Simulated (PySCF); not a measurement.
Isomers of C4H10ClNSi2.

All values: PBE0/pcSseg-1 (PySCF) at GFN2-xTB geometries, gas phase, one conformer each.

(1) Rank by the highest IAO charge on any atom, highest value first.
A. `[CH3:1][Si@@H:2]([CH2:3][C:4]#[N:5])[SiH2:6][CH2:7][Cl:8]` with C1–Si2–C3–C4 75°, C1–Si2–Si6–C7 -143°, Si2–Si6–C7–Cl8 -53°
B. `[N:1]#[C:2][CH2:3][C@@H:4]([CH2:5][Cl:6])[SiH2:7][SiH3:8]` with C2–C3–C4–C5 -63°, C3–C4–C5–Cl6 179°, C3–C4–Si7–Si8 158°
C. `[N:1]#[C:2][CH2:3][Si@@H:4]([Cl:5])[CH2:6][CH2:7][SiH3:8]` with C2–C3–Si4–Cl5 -72°, C3–Si4–C6–C7 -174°, Si4–C6–C7–Si8 179°
D. `[N:1]#[C:2][CH2:3][C@@H:4]([SiH3:5])[SiH2:6][CH2:7][Cl:8]` with C2–C3–C4–Si5 -63°, C3–C4–Si6–C7 175°, C4–Si6–C7–Cl8 -55°

(2) Rank by the lowest IAO charge on any atom, highest value first.
A. `[N:1]#[C:2][CH2:3][C@@H:4]([SiH3:5])[SiH2:6][CH2:7][Cl:8]` with C2–C3–C4–Si5 -63°, C3–C4–Si6–C7 175°, C4–Si6–C7–Cl8 -55°
B. `[N:1]#[C:2][CH2:3][Si@@H:4]([Cl:5])[CH2:6][CH2:7][SiH3:8]` with C2–C3–Si4–Cl5 -72°, C3–Si4–C6–C7 -174°, Si4–C6–C7–Si8 179°
C. `[CH3:1][Si@@H:2]([CH2:3][C:4]#[N:5])[SiH2:6][CH2:7][Cl:8]` with C1–Si2–C3–C4 75°, C1–Si2–Si6–C7 -143°, Si2–Si6–C7–Cl8 -53°
D. `[N:1]#[C:2][CH2:3][C@@H:4]([CH2:5][Cl:6])[SiH2:7][SiH3:8]` with C2–C3–C4–C5 -63°, C3–C4–C5–Cl6 179°, C3–C4–Si7–Si8 158°

(3) Rank by dipole moment, lowest first.
A. `[N:1]#[C:2][CH2:3][C@@H:4]([CH2:5][Cl:6])[SiH2:7][SiH3:8]` with C2–C3–C4–C5 -63°, C3–C4–C5–Cl6 179°, C3–C4–Si7–Si8 158°
B. `[N:1]#[C:2][CH2:3][Si@@H:4]([Cl:5])[CH2:6][CH2:7][SiH3:8]` with C2–C3–Si4–Cl5 -72°, C3–Si4–C6–C7 -174°, Si4–C6–C7–Si8 179°
C. `[CH3:1][Si@@H:2]([CH2:3][C:4]#[N:5])[SiH2:6][CH2:7][Cl:8]` with C1–Si2–C3–C4 75°, C1–Si2–Si6–C7 -143°, Si2–Si6–C7–Cl8 -53°
D. `[N:1]#[C:2][CH2:3][C@@H:4]([SiH3:5])[SiH2:6][CH2:7][Cl:8]` with C2–C3–C4–Si5 -63°, C3–C4–Si6–C7 175°, C4–Si6–C7–Cl8 -55°

## Answers

(1) C (+0.959 e), D (+0.756 e), A (+0.643 e), B (+0.422 e).

(2) D (-0.351 e), B (-0.590 e), A (-0.639 e), C (-0.704 e).

(3) D (2.10 D), C (3.04 D), A (3.50 D), B (4.14 D).

All values together:

```
                     SMILES  μ (D)  HOMO (eV)  LUMO (eV)  lowest IAO charge (e)  highest IAO charge (e)  lowest Hirshfeld charge (e)  highest Hirshfeld charge (e)
N#CC[C@@H]([SiH3])[SiH2]CCl   2.10      -8.28      -0.14             -0.639 (C)             +0.756 (Si)                   -0.220 (N)                   +0.328 (Si)
    C[Si@@H](CC#N)[SiH2]CCl   3.04      -8.24      -0.63             -0.704 (C)             +0.643 (Si)                   -0.240 (N)                   +0.299 (Si)
    N#CC[Si@@H](Cl)CC[SiH3]   4.14      -8.29       0.23             -0.590 (C)             +0.959 (Si)                   -0.235 (N)                   +0.390 (Si)
N#CC[C@@H](CCl)[SiH2][SiH3]   3.50      -8.48      -0.39             -0.351 (C)             +0.422 (Si)                   -0.219 (N)                   +0.227 (Si)
```

Conformers: `[N:1]#[C:2][CH2:3][C@@H:4]([SiH3:5])[SiH2:6][CH2:7][Cl:8]` with C2–C3–C4–Si5 -63°, C3–C4–Si6–C7 175°, C4–Si6–C7–Cl8 -55°; `[CH3:1][Si@@H:2]([CH2:3][C:4]#[N:5])[SiH2:6][CH2:7][Cl:8]` with C1–Si2–C3–C4 75°, C1–Si2–Si6–C7 -143°, Si2–Si6–C7–Cl8 -53°; `[N:1]#[C:2][CH2:3][Si@@H:4]([Cl:5])[CH2:6][CH2:7][SiH3:8]` with C2–C3–Si4–Cl5 -72°, C3–Si4–C6–C7 -174°, Si4–C6–C7–Si8 179°; `[N:1]#[C:2][CH2:3][C@@H:4]([CH2:5][Cl:6])[SiH2:7][SiH3:8]` with C2–C3–C4–C5 -63°, C3–C4–C5–Cl6 179°, C3–C4–Si7–Si8 158°.

Cost: 4 timed runs behind this (PBE0/pcSseg-1 NMR shielding; inputs of 18 atoms) took 57 to 93 s of wall time each, on one thread of various AMD EPYC and Arm Neoverse processors. The hosts were shared, so the times are rough.
